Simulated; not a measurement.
CF3O3S, charge -1, singlet, at a GFN2-xTB geometry (the gas-phase triflate anion); HF/3-21G.

A correct input:

The input:
Input:
```yaml
crystal:
  periodic: [false, false, false]
  atoms:
    - {symbol: O, position_ang: [1.43759940, -0.31893974, 1.17113549]}
    - {symbol: S, position_ang: [0.92357543, -0.03591358, -0.15049648]}
    - {symbol: O, position_ang: [1.20167442, 1.28840781, -0.66027026]}
    - {symbol: O, position_ang: [1.03510126, -1.11234754, -1.10960410]}
    - {symbol: C, position_ang: [-0.92892797, 0.03612172, 0.15136868]}
    - {symbol: F, position_ang: [-1.26275110, 0.99198614, 1.03329425]}
    - {symbol: F, position_ang: [-1.40924817, -1.11942013, 0.63811600]}
    - {symbol: F, position_ang: [-1.61673848, 0.29420318, -0.97256107]}
basis:
  gaussian:
    orbitals: 3-21G.json
hamiltonian:
  xc: hf
total_charge: -1
```
The basis file holds 3-21G in the JSON format of the Basis Set Exchange.

It converges to -953.03143 Eh.

Edit:
```diff
   xc: hf
-total_charge: -1
```

Problem. Predict the outcome of the edited job.

Solution. The charge was left out, so it is taken as 0 and the neutral doublet radical is computed. The run ends without an error, but with the wrong result: -952.84504 Eh against -953.03143 Eh for the correct input (117.0 kcal/mol). Signs: <S^2> 0.75 in place of 0.00.

Edit:
```diff
 crystal:
-  periodic: [false, false, false]
   atoms:
```

Problem. What does the program do after this edit?

Solution. periodic was left out. The program stops before any SCF cycle: `Error: YAML parse error: error: line 2 column 3: crystal: missing field 'lattice' (a structure is typed as 'lattice' and 'atoms', a molecule's as 'atoms' in Å alone, or read from a run's directory, 'checkpoint')`.

Edit:
```diff
   xc: hf
-total_charge: -1
+total_charge: -1.5
```

Problem. What does the program do after this edit?

Solution. The charge isn't a whole number. The program stops before any SCF cycle: `Error: invalid value for 'total_charge': a molecule in open space takes a whole number`.

Edit:
Input:
```diff
   gaussian:
-    orbitals: 3-21G.json
+    orbitals_basis: 3-21G.json
 hamiltonian:
```

Problem. What does the program do after this edit?

Solution. A key is misspelt. The program stops before any SCF cycle: `Error: YAML parse error: error: line 14 column 5: unknown field 'orbitals_basis', expected one of orbitals, fitting, final_grid, nuclear_model, ghost_atoms, point_charges, symmetry_tolerance_ang, pivot_positions_ang, initial_orbitals, maximum_overlap, occupati`.
